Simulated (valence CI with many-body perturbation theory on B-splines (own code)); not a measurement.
E1 transitions of Mt⁵⁺

Calculated by relativistic CI+MBPT: four valence electrons over a frozen Dirac-Fock core [Rn] 5f14, a basis of 7 s, 7 p, 8 d, 6 f, 4 g, 1 h functions for each j, with the one-electron correlation potential Σ1 (screened to all orders), the two-electron term Σ2, the three-electron term Σ3, Breit, model QED; selected single and double excitations, second order for the rest, scaled by the run's own slope (own B-spline code, finite nucleus).

No measured spectrum was set against this ion. As an estimate, terms of the open shell hold to 2 to 4 % of their energy, and close levels can change places; different configurations can be misplaced against each other by 1,000 to 8,000 cm⁻¹. Among the levels kept, up to 320 cm⁻¹ of a level comes from second order outside the variational space, and about a tenth of that is noise between levels of different J, which matters for small intervals. The start configuration was taken from a lighter ion of the sequence.

Lines 51 to 100 of 600 in falling wavelength, among levels below 251950 cm⁻¹, chosen from the strongest by gf and those to the six lowest levels. Wavelengths and rates use the calculated energies, so an error of 2000 cm⁻¹ moves a line at 121.8 nm by 2.4 % and its rate by three times that or more. Electric multipoles are in the length gauge, E1 and E2 with the static RPA response of the core. Weak lines are less certain than strong ones. Lines between different terms over intervals too small for the method are left out, as are lines whose strength nearly cancels. Where a level lies close to another of its J and parity, the split of strength between their lines is uncertain. The highest levels of a list are the least certain.

Levels are named by their leading jj configuration (3d3/2^4 stands for four electrons in 3d with j = 3/2), which in mixed levels can hold well under half, so a name can repeat and another be missing. Letters in brackets count levels of one name in rising energy.

```
λ vac (nm)                           Upper                       Lower   A (s⁻¹)  S (a.u.)
     121.8   (6d3/2^2 6d5/2 7p1/2) J=2 [c]  (6d3/2^2 6d5/2 7s) J=3 [c]  4.86e+08  2.17e+00
     121.7   (6d3/2 6d5/2^2 7p1/2) J=5 [a]  (6d3/2 6d5/2^2 7s) J=5 [a]  4.10e+08  4.02e+00
     121.0   (6d3/2^2 6d5/2 7p1/2) J=3 [b]  (6d3/2^2 6d5/2 7s) J=4 [a]  3.90e+08  2.38e+00
     120.4   (6d3/2^2 6d5/2 7p1/2) J=4 [a]   (6d3/2^2 6d5/2^2) J=4 [c]  1.39e+08  1.07e+00
     120.3   (6d3/2 6d5/2^2 7p1/2) J=5 [b]      (6d3/2 6d5/2^2 7s) J=6  6.02e+08  5.69e+00
     119.7   (6d3/2^2 6d5/2 7p1/2) J=3 [c]  (6d3/2^2 6d5/2 7s) J=3 [c]  2.94e+08  1.74e+00
     119.0             (6d3/2^3 7p1/2) J=1            (6d3/2^3 7s) J=2  3.98e+08  9.93e-01
     118.9       (6d3/2^2 6d5/2 7p1/2) J=5         (6d3/2 6d5/2^3) J=5  1.66e+08  1.52e+00
     118.5   (6d3/2 6d5/2^2 7p1/2) J=4 [b]  (6d3/2 6d5/2^2 7s) J=5 [a]  5.14e+08  3.80e+00
     118.2   (6d3/2 6d5/2^2 7p1/2) J=4 [a]  (6d3/2 6d5/2^2 7s) J=4 [a]  2.21e+08  1.62e+00
     117.4   (6d3/2 6d5/2^2 7p1/2) J=3 [a]  (6d3/2 6d5/2^2 7s) J=4 [a]  2.77e+08  1.55e+00
     116.2   (6d3/2^2 6d5/2 7p1/2) J=4 [a]  (6d3/2^2 6d5/2 7s) J=3 [a]  1.31e+08  9.14e-01
     113.4   (6d3/2^2 6d5/2 7p1/2) J=2 [b]  (6d3/2^2 6d5/2 7s) J=3 [a]  3.48e+08  1.25e+00
     113.0   (6d3/2^2 6d5/2 7p1/2) J=3 [b]   (6d3/2^2 6d5/2^2) J=4 [c]  2.28e+08  1.14e+00
     109.5   (6d3/2 6d5/2^2 7p1/2) J=2 [a]     (6d3/2 6d5/2^3) J=1 [b]  2.24e+08  7.26e-01
     109.2   (6d3/2^2 6d5/2 7p1/2) J=4 [b]         (6d3/2 6d5/2^3) J=5  2.42e+08  1.40e+00
     105.6   (6d3/2 6d5/2^2 7p1/2) J=5 [a]  (6d3/2^2 6d5/2 7s) J=4 [b]  1.23e+08  7.84e-01
     100.7   (6d3/2 6d5/2^2 7p1/2) J=3 [a]  (6d3/2^2 6d5/2 7s) J=4 [a]  2.10e+08  7.43e-01
     92.77             (6d3/2^3 7p1/2) J=1         (6d3/2^3 6d5/2) J=2  3.33e+07  3.93e-02
     92.04   (6d3/2^2 6d5/2 7p3/2) J=5 [b]  (6d3/2 6d5/2^2 7s) J=4 [c]  1.58e+08  6.71e-01
     90.13   (6d3/2 6d5/2^2 7p3/2) J=5 [b]            (6d5/2^3 7s) J=5  1.43e+08  5.67e-01
     88.97   (6d3/2 6d5/2^2 7p1/2) J=3 [b]  (6d3/2^2 6d5/2 7s) J=2 [c]  2.38e+08  5.80e-01
     88.55      (6d5/2^2 7s 7p1/2) J=3 [a]            (6d5/2^3 7s) J=4  2.30e+08  5.53e-01
     85.25   (6d3/2^2 6d5/2 7p1/2) J=3 [a]         (6d3/2^3 6d5/2) J=3  1.05e+08  2.25e-01
     84.21   (6d3/2^2 6d5/2 7p1/2) J=3 [a]         (6d3/2^3 6d5/2) J=4  1.40e+08  2.88e-01
     83.87   (6d3/2 6d5/2^2 7p1/2) J=5 [b]   (6d3/2^2 6d5/2^2) J=4 [c]  2.50e+08  8.00e-01
     83.33   (6d3/2 6d5/2^2 7p3/2) J=4 [e]  (6d3/2 6d5/2^2 7s) J=3 [d]  3.17e+08  8.14e-01
     83.08   (6d3/2 6d5/2^2 7p3/2) J=4 [a]  (6d3/2 6d5/2^2 7s) J=3 [b]  2.77e+08  7.05e-01
     82.99   (6d3/2 6d5/2^2 7p3/2) J=5 [c]            (6d5/2^3 7s) J=5  3.86e+08  1.20e+00
     82.69   (6d3/2^2 6d5/2 7p1/2) J=1 [b]       (6d3/2^2 6d5/2^2) J=0  5.74e+07  4.81e-02
     82.55   (6d3/2^2 6d5/2 7p1/2) J=2 [a]         (6d3/2^3 6d5/2) J=2  8.67e+07  1.20e-01
     82.53   (6d3/2^2 6d5/2 7p1/2) J=3 [a]         (6d3/2^3 6d5/2) J=2  1.36e+08  2.65e-01
     82.52         (6d5/2^3 7p1/2) J=4 [a]      (6d3/2^2 6d5/2 7s) J=5  2.69e+08  6.71e-01
     81.96   (6d3/2^2 6d5/2 7p3/2) J=4 [a]     (6d3/2 6d5/2^3) J=3 [c]  2.44e+08  5.97e-01
     81.85   (6d3/2 6d5/2^2 7p3/2) J=4 [b]  (6d3/2 6d5/2^2 7s) J=5 [b]  3.37e+08  8.22e-01
     81.85   (6d3/2 6d5/2^2 7p3/2) J=2 [f]  (6d3/2 6d5/2^2 7s) J=2 [e]  4.23e+08  5.72e-01
     81.18  (6d3/2 6d5/2 7s 7p1/2) J=4 [a]  (6d3/2^2 6d5/2 7s) J=3 [b]  2.26e+08  5.37e-01
     81.15   (6d3/2^2 6d5/2 7p3/2) J=3 [a]  (6d3/2^2 6d5/2 7s) J=2 [d]  5.45e+08  1.01e+00
     80.80   (6d3/2 6d5/2^2 7p3/2) J=3 [e]  (6d3/2 6d5/2^2 7s) J=3 [d]  2.85e+08  5.18e-01
     80.69   (6d3/2^2 6d5/2 7p1/2) J=4 [a]         (6d3/2^3 6d5/2) J=3  5.15e+08  1.20e+00
     80.29   (6d3/2 6d5/2^2 7p3/2) J=1 [a]  (6d3/2 6d5/2^2 7s) J=1 [b]  9.77e+08  7.49e-01
     80.07   (6d3/2^2 6d5/2 7p1/2) J=1 [a]         (6d3/2^3 6d5/2) J=2  4.81e+07  3.65e-02
     79.91      (6d5/2^2 7s 7p1/2) J=3 [b]  (6d3/2 6d5/2^2 7s) J=3 [d]  8.28e+08  1.46e+00
     79.76   (6d3/2^2 6d5/2 7p1/2) J=4 [a]         (6d3/2^3 6d5/2) J=4  6.67e+07  1.50e-01
     79.72   (6d3/2 6d5/2^2 7p1/2) J=5 [b]         (6d3/2 6d5/2^3) J=4  4.01e+08  1.10e+00
     79.69   (6d3/2 6d5/2^2 7p1/2) J=4 [a]       (6d3/2^2 6d5/2^2) J=5  3.67e+08  8.26e-01
     79.53   (6d3/2^2 6d5/2 7p3/2) J=3 [b]  (6d3/2^2 6d5/2 7s) J=2 [d]  4.04e+08  7.03e-01
     79.43   (6d3/2 6d5/2^2 7p3/2) J=1 [b]      (6d3/2 6d5/2^2 7s) J=0  7.10e+08  5.27e-01
     79.35   (6d3/2^2 6d5/2 7p3/2) J=5 [b]  (6d3/2 6d5/2^2 7s) J=4 [a]  2.72e+08  7.37e-01
     79.32   (6d3/2^2 6d5/2 7p1/2) J=2 [b]         (6d3/2^3 6d5/2) J=3  6.71e+08  8.27e-01
```

Time and hardware: the calculation behind this took 6.3 min of wall time on one thread of Intel Xeon at 2.3 GHz. The host was shared with other jobs.
